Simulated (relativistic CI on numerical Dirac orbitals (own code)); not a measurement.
# Inner-shell lines of Ce33+

Computed by Dirac-Coulomb-Breit CI, separate exchange-only KLI orbitals for each configuration, QED by a radiative potential, unscaled Slater integrals (own radial code, finite nucleus).

Configurations in the expansion (outside the closed core 2s2 2p6 3s2 3p6): 1s2.3d7, 1s.3d7.4p. Levels of other configurations are missing.

The table holds the strongest lines. The upper levels have an inner-shell vacancy. Auger decay, open to those above the ionisation limit, is not computed, and radiative decays to configurations outside the model are missing too. Absolute energies can be off by a few tenths of a per cent, so close lines can change order. LS names give the leading component, which can be well under half, for lower levels too. Brackets number the levels in order of energy.

```csv
λ (Å),Upper,Lower,A (s⁻¹),gA (s⁻¹)
0.305103,1s.3d7.4p 4G°_11/2 [21],1s2.3d7 4F_9/2 [1],2.09e+14,2.51e+15
0.3051,1s.3d7.4p 4D°_7/2 [22],1s2.3d7 4F_9/2 [1],2.29e+14,1.83e+15
0.305096,1s.3d7.4p 6G°_13/2 [49],1s2.3d7 2H_11/2 [9],1.32e+14,1.85e+15
0.305093,1s.3d7.4p 2H°_11/2 [36],1s2.3d7 2G_9/2 [5],2.13e+14,2.56e+15
0.305089,1s.3d7.4p 6G°_9/2 [33],1s2.3d7 4F_7/2 [4],2.04e+14,2.04e+15
0.305081,1s.3d7.4p 2I°_11/2 [96],1s2.3d7 2H_9/2 [14],1.95e+14,2.34e+15
0.305076,1s.3d7.4p 2G°_9/2 [112],1s2.3d7 2F_7/2 [17],1.84e+14,1.84e+15
0.30484,1s.3d7.4p 4G°_11/2 [58],1s2.3d7 4F_9/2 [1],4.72e+14,5.67e+15
0.304835,1s.3d7.4p 2D°_5/2 [75],1s2.3d7 2P_3/2 [2],3.84e+14,2.30e+15
0.304831,1s.3d7.4p 2F°_7/2 [88],1s2.3d7 2D_5/2 [3],4.96e+14,3.97e+15
0.304828,1s.3d7.4p 4F°_9/2 [61],1s2.3d7 4F_9/2 [1],3.94e+14,3.94e+15
0.304828,1s.3d7.4p 2G°_9/2 [145],1s2.3d7 2H_11/2 [9],1.83e+14,1.83e+15
0.304827,1s.3d7.4p 2I°_13/2 [146],1s2.3d7 2H_11/2 [9],4.32e+14,6.05e+15
0.304826,1s.3d7.4p 2H°_11/2 [125],1s2.3d7 2G_9/2 [5],5.02e+14,6.02e+15
0.304826,1s.3d7.4p 4G°_9/2 [104],1s2.3d7 4F_7/2 [4],4.65e+14,4.65e+15
0.304824,1s.3d7.4p 2D°_5/2 [90],1s2.3d7 2D_5/2 [3],3.69e+14,2.22e+15
0.304818,1s.3d7.4p 2F°_5/2 [157],1s2.3d7 2G_7/2 [10],4.13e+14,2.48e+15
0.304817,1s.3d7.4p 2F°_7/2 [65],1s2.3d7 4F_9/2 [1],3.94e+14,3.15e+15
0.304817,1s.3d7.4p 2G°_9/2 [132],1s2.3d7 2G_9/2 [5],4.19e+14,4.19e+15
0.304815,1s.3d7.4p 2F°_7/2 [221],1s2.3d7 2D_5/2 [18],3.26e+14,2.61e+15
0.304814,1s.3d7.4p 2I°_11/2 [197],1s2.3d7 2H_9/2 [14],4.19e+14,5.03e+15
0.304813,1s.3d7.4p 2G°_7/2 [172],1s2.3d7 2F_5/2 [11],3.18e+14,2.54e+15
0.304813,1s.3d7.4p 2G°_7/2 [158],1s2.3d7 2G_7/2 [10],3.77e+14,3.01e+15
0.304811,1s.3d7.4p 2H°_9/2 [159],1s2.3d7 2G_7/2 [10],3.61e+14,3.61e+15
0.304808,1s.3d7.4p 4D°_5/2 [113],1s2.3d7 4F_7/2 [4],3.79e+14,2.27e+15
0.304808,1s.3d7.4p 2F°_7/2 [181],1s2.3d7 2D_5/2 [12],3.89e+14,3.11e+15
0.304806,1s.3d7.4p 2G°_7/2 [201],1s2.3d7 2H_9/2 [14],3.68e+14,2.95e+15
0.304804,1s.3d7.4p 2G°_9/2 [215],1s2.3d7 2F_7/2 [17],3.74e+14,3.74e+15
0.304804,1s.3d7.4p 4P°_5/2 [143],1s2.3d7 4P_5/2 [7],3.42e+14,2.05e+15
0.304803,1s.3d7.4p 2H°_11/2 [154],1s2.3d7 2H_11/2 [9],4.12e+14,4.94e+15
0.304802,1s.3d7.4p 4G°_5/2 [189],1s2.3d7 4P_3/2 [13],3.26e+14,1.96e+15
0.304801,1s.3d7.4p 2F°_7/2 [216],1s2.3d7 2F_7/2 [17],4.94e+14,3.95e+15
0.304797,1s.3d7.4p 2H°_9/2 [203],1s2.3d7 2H_9/2 [14],3.01e+14,3.01e+15
0.304788,1s.3d7.4p 2F°_5/2 [231],1s2.3d7 2D_3/2 [19],4.42e+14,2.65e+15
0.30478,1s.3d7.4p 2D°_5/2 [230],1s2.3d7 2D_5/2 [18],4.34e+14,2.60e+15
```

Run time: the calculation behind this needed 0.43 s (wall time) on one thread (processor not recorded).
